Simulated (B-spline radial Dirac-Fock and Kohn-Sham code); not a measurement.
Diagram lines of Sg⁷¹⁺

System: seaborgium as Sg⁷¹⁺ in the configuration [Ar] 3d10 4s2 4p5 (predicted ground configuration).

Input file task.json (cfg lists n, l and occupation; rrms is the nuclear radius in fm):

```json
{"items": [{
  "Z": 106,
  "q": 71,
  "cfg": [[1, 0, 2], [2, 0, 2], [2, 1, 6], [3, 0, 2], [3, 1, 6], [3, 2, 10], [4, 0, 2], [4, 1, 5]],
  "A": 269,
  "rrms": 5.9666,
  "do": ["binding"]
}]}
```

Run with: `python xray_run.py task.json out`

Method: relaxed Dirac-Fock hole states (ΔSCF) with Breit and QED corrections and a finite nucleus. Computed with an atomic code on a B-spline grid. A line energy is the difference of two single-hole energies; the list is a selection of electric-dipole transitions between resolved j subshells. The model has no electron correlation.

```tsv
line	energy (eV)	wavelength (Å)
K-M2	156727.9	0.079108
K-L2	132982.1	0.093234
L2-N1	30163.7	0.41104
L2-M4	26379.3	0.47001
L1-M2	24763.5	0.50067
L2-M1	23292.4	0.53229
```
